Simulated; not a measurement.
Input (PBE0/def2-TZVPD):

Input:
```yaml
crystal:
  periodic: [false, false, false]
  atoms:
    - {symbol: Cl, position_ang: [-0.00000000, -0.00000000, -2.25495647]}
    - {symbol: I, position_ang: [0.00000000, 0.00000000, 0.72328792]}
basis:
  gaussian:
    orbitals: def2-TZVPD
hamiltonian:
  xc: {name: PBE0}
total_charge: -1
magnetization: {spin_polarized: true, initial_magnetization: 1}
output: {forces: true}
```

Output:

```
WARN dft: RAYON_NUM_THREADS=1 ignored (pool sized by the plan → 1); use --threads N
Functional definition: PBE0
integrals: 0.03 GiB planned
767 factors; their error is unknown
mean field: 0.43 GiB planned
mean field evaluation 1: about -20621.8636 eV, gradient 1.2e1 eV
mean field evaluation 2: about -20621.7753 eV, gradient 1.4e1 eV
mean field evaluation 4: about -20622.4888 eV, gradient 6.7e-1 eV
mean field evaluation 8: about -20622.7630 eV, gradient 1.1e-1 eV
mean field evaluation 16: about -20622.7631 eV, gradient 2.5e-5 eV
mean field -20622.76306325 eV, -757.8725639637 hartree, gradient 2.5e-5 eV, S^2 0.754240; 1 other end points of the search recorded, 0 dependent functions left out
the calculation of the forces begins
reference -20622.76309984 eV, -757.8725653082 hartree; 22, 21 occupied and 83, 84 virtual orbitals, 767 factors
Total energy: -20622.76309984 eV, -757.8725653082 hartree
Atom 0 at    -0.000000    -0.000000    -2.254956 Å, force    -0.000000    -0.000000     0.225520 eV/Å
Atom 1 at     0.000000     0.000000     0.723288 Å, force     0.000000     0.000000    -0.225520 eV/Å
Dipole moment:     0.000000    -0.000000     0.810354 e Å
```
